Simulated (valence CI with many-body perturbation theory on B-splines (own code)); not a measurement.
**Level structure of Mt⁶⁰⁺**

Method: configuration interaction combined with many-body perturbation theory (CI+MBPT): three valence electrons over a frozen Dirac-Fock core [Kr] 4d10, radial functions for each j: 7 s, 7 p, 7 d, 7 f, 4 g, 2 h, with the one-electron correlation potential Σ1 (screened to all orders), the two-electron term Σ2, the three-electron term Σ3, Breit, model QED; selected single and double excitations, second order for the rest, scaled by the run's own slope (own B-spline code, finite nucleus).

No measured spectrum was set against this ion. As an estimate, large intervals hold to a few tenths of a per cent, small ones and those within an open d or f shell to about a per cent. The list stops below the first excitations out of the core. Only levels of the ground parity were solved; by the run's estimate the other parity begins above the list, which can be wrong where configurations are misplaced. The start configuration was taken from a lighter ion of the sequence.

Levels 1 to 41 of 41, with energies above the lowest level, (4f5/2^3) J=9/2. "Leading %" is the weight of the configuration and term that name the level; weights of strongly mixed levels are sums over their largest components and can fall short. In the jj column 3d3/2^4 stands for four electrons in 3d with j = 3/2. Lifetimes count E1, E2, E3, M1 and M2 decay at the calculated energies, and are blank where another channel may lead or the interval is too uncertain; long ones can be off by a factor of two.

```csv
No.,Configuration,Term,J,E (cm⁻¹),Leading %,Lifetime,Second component,Leading jj
1,4f3,4I°,9/2,0,55,,36 % 4f3 2H°,4f5/2^3 (99 %)
2,4f3,2D°,3/2,78646,45,,30 % 4f3 4F°,4f5/2^3 (99 %)
3,4f3,2F°,5/2,130460,40,23.6 ms,38 % 4f3 4G°,4f5/2^3 (98 %)
4,4f3,4I°,11/2,292380,85,1.42 μs,14 % 4f3 2H°,4f5/2^2 4f7/2 (99 %)
5,4f3,2G°,9/2,331610,35,2.43 μs,32 % 4f3 4I°,4f5/2^2 4f7/2 (99 %)
6,4f3,2K°,13/2,361590,60,262 μs,26 % 4f3 4I°,4f5/2^2 4f7/2 (98 %)
7,4f3,4F°,5/2,363100,63,2.54 μs,23 % 4f3 2D°,4f5/2^2 4f7/2 (99 %)
8,4f3,4S°,3/2,366190,34,2.70 μs,33 % 4f3 4F°,4f5/2^2 4f7/2 (99 %)
9,4f3,2G°,7/2,366510,54,8.83 μs,23 % 4f3 4G°,4f5/2^2 4f7/2 (100 %)
10,4f3,2L°,15/2,396820,53,3.44 ms,38 % 4f3 2K°,4f5/2^2 4f7/2 (98 %)
11,4f3,4G°,7/2,404310,56,2.08 μs,21 % 4f3 2F°,4f5/2^2 4f7/2 (98 %)
12,4f3,4D°,5/2,424710,38,2.22 μs,30 % 4f3 2D°,4f5/2^2 4f7/2 (99 %)
13,4f3,4D°,1/2,425170,66,3.16 μs,34 % 4f3 2P°,4f5/2^2 4f7/2 (100 %)
14,4f3,4D°,3/2,426030,42,6.20 μs,37 % 4f3 2D°,4f5/2^2 4f7/2 (98 %)
15,4f3,2I°,11/2,428050,45,51.1 μs,43 % 4f3 2H°,4f5/2^2 4f7/2 (99 %)
16,4f3,2H°,9/2,460680,40,88.7 μs,32 % 4f3 2G°,4f5/2^2 4f7/2 (95 %)
17,4f3,2F°,7/2,582980,42,12.3 μs,35 % 4f3 4D°,4f5/2^2 4f7/2 (91 %)
18,4f3,4I°,13/2,614400,74,911 ns,24 % 4f3 2K°,4f5/2 4f7/2^2 (98 %)
19,4f3,2H°,9/2,656480,41,1.10 μs,35 % 4f3 4F°,4f5/2 4f7/2^2 (99 %)
20,4f3,4I°,15/2,666840,46,2.00 μs,38 % 4f3 2L°,4f5/2 4f7/2^2 (95 %)
21,4f3,2H°,11/2,668240,63,1.93 μs,20 % 4f3 4G°,4f5/2 4f7/2^2 (98 %)
22,4f3,4F°,7/2,671050,51,1.21 μs,40 % 4f3 2G°,4f5/2 4f7/2^2 (99 %)
23,4f3,4S°,3/2,682400,42,1.19 μs,29 % 4f3 2D°,4f5/2 4f7/2^2 (99 %)
24,4f3,2D°,5/2,706360,66,1.90 μs,23 % 4f3 4F°,4f5/2 4f7/2^2 (99 %)
25,4f3,4G°,9/2,706970,52,1.25 μs,28 % 4f3 2H°,4f5/2 4f7/2^2 (98 %)
26,4f3,2P°,1/2,726270,66,1.90 μs,34 % 4f3 4D°,4f5/2 4f7/2^2 (100 %)
27,4f3,2I°,11/2,727480,39,,31 % 4f3 4G°,4f5/2 4f7/2^2 (99 %)
28,4f3,2I°,13/2,731590,84,3.37 μs,16 % 4f3 2K°,4f5/2 4f7/2^2 (100 %)
29,4f3,2L°,17/2,740320,100,3.69 μs,,4f5/2 4f7/2^2 (100 %)
30,4f3,2D°,3/2,749190,45,1.06 μs,42 % 4f3 4D°,4f5/2 4f7/2^2 (99 %)
31,4f3,2F°,5/2,762500,47,892 ns,29 % 4f3 4D°,4f5/2 4f7/2^2 (99 %)
32,4f3,4D°,7/2,779370,43,1.63 μs,30 % 4f3 2F°,4f5/2 4f7/2^2 (92 %)
33,4f3,2G°,9/2,809330,70,,25 % 4f3 2H°,4f5/2 4f7/2^2 (96 %)
34,4f3,2G°,7/2,838500,46,2.66 μs,44 % 4f3 2F°,4f5/2 4f7/2^2 (96 %)
35,4f3,2F°,5/2,931590,66,1.70 μs,26 % 4f3 2D°,4f5/2 4f7/2^2 (89 %)
36,4f3,2K°,15/2,956200,46,912 ns,45 % 4f3 4I°,4f7/2^3 (97 %)
37,4f3,2G°,9/2,993540,50,884 ns,28 % 4f3 4F°,4f7/2^3 (98 %)
38,4f3,2H°,11/2,1020600,50,878 ns,35 % 4f3 4G°,4f7/2^3 (98 %)
39,4f3,2D°,3/2,1026300,43,857 ns,39 % 4f3 2P°,4f7/2^3 (99 %)
40,4f3,2F°,5/2,1112500,46,863 ns,39 % 4f3 2D°,4f7/2^3 (89 %)
41,4f3,2F°,7/2,1153200,61,674 ns,20 % 4f3 2G°,4f7/2^3 (95 %)
```

The ionisation energy to 4f2 3H_4 of the next ion comes out as 3798.7 eV. All 41 levels together are meant to be complete up to 2567700 cm⁻¹.

Timing: the calculation behind this took 55 s of wall time on one thread of Intel Xeon at 2.3 GHz. The host was shared, so the time is rough.
